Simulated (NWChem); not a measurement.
Species: AlH$_{3}$SF$_{2}$; SMILES of its parts S.[F][AlH][F]

```xyz
7

Al     0.0545     0.7765    -0.4979
H     -0.1625     0.9609    -2.0440
F      1.5777     1.0029     0.1630
F     -1.2161     1.0479     0.5605
S      0.0796    -1.7397    -0.0394
H      1.1853    -1.5677     0.7216
H     -0.7629    -1.5376     1.0002
```
Atoms are numbered in this order, from 1.

Program: NWChem. The geometry was optimised at PBE0/def2-SVP. B3LYP is NWChem's, with the RPA form of VWN correlation. Atomic charges in e: unrestrained fits to the electrostatic potential beside Mulliken populations; buried atoms are poorly determined by the fit.

Predict the results for B3LYP/def2-SVP. Quantities: ESP Al1; Mulliken Al1; ESP F3; Mulliken F3; ESP F4; Mulliken F4; ESP S5; Mulliken S5; relative RMS misfit of the potential (%).


```json
{
  "ESP Al1": "1.04",
  "Mulliken Al1": "0.84",
  "ESP F3": "-0.48",
  "Mulliken F3": "-0.42",
  "ESP F4": "-0.48",
  "Mulliken F4": "-0.42",
  "ESP S5": "-0.18",
  "Mulliken S5": "-0.04",
  "relative RMS misfit of the potential (%)": "19"
}
```
